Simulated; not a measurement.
Basis-set extrapolation for CH5BN2O (`NBNC=O`) (PBE0-D4/def2-TZVP geometry, frozen core). Multiplicity 1, RHF reference.

```tsv
	def2-TZVPP	def2-QZVPP
HF	-249.423694	-249.435521
MP2 correlation	-0.903289	-0.968656
CCSD(T) correlation	-0.965605	not run
```

Energies in hartree. Use E(X) = E(∞) + A·exp(−7.88·√X) for Hartree–Fock and E(X) = E(∞) + B·X^(−2.97) for correlation, with X = 3 and 4, and add CCSD(T) minus MP2 of the smaller set to the MP2 limit.

Question: What is the CCSD(T) energy at the basis-set limit?

Answer: HF limit: -249.435521 + (-0.011827) × 0.13774 = -249.43715. MP2 limit: -0.968656 + (-0.065367) × 0.74074 = -1.01708. Higher-order term: -0.965605 − (-0.903289) = -0.06232. Total: -250.51655 hartree, 334.1 kJ/mol below CCSD(T)/def2-TZVPP.

Wall-clock times of runs on this molecule (10 atoms): PBE0-D4/def2-TZVPP single point, 5.5 s; CCSD(T)/def2-TZVPP single point, 4.7 min. They ran on 2 threads of Arm Neoverse N1. The hosts were shared, and the program was a development build.
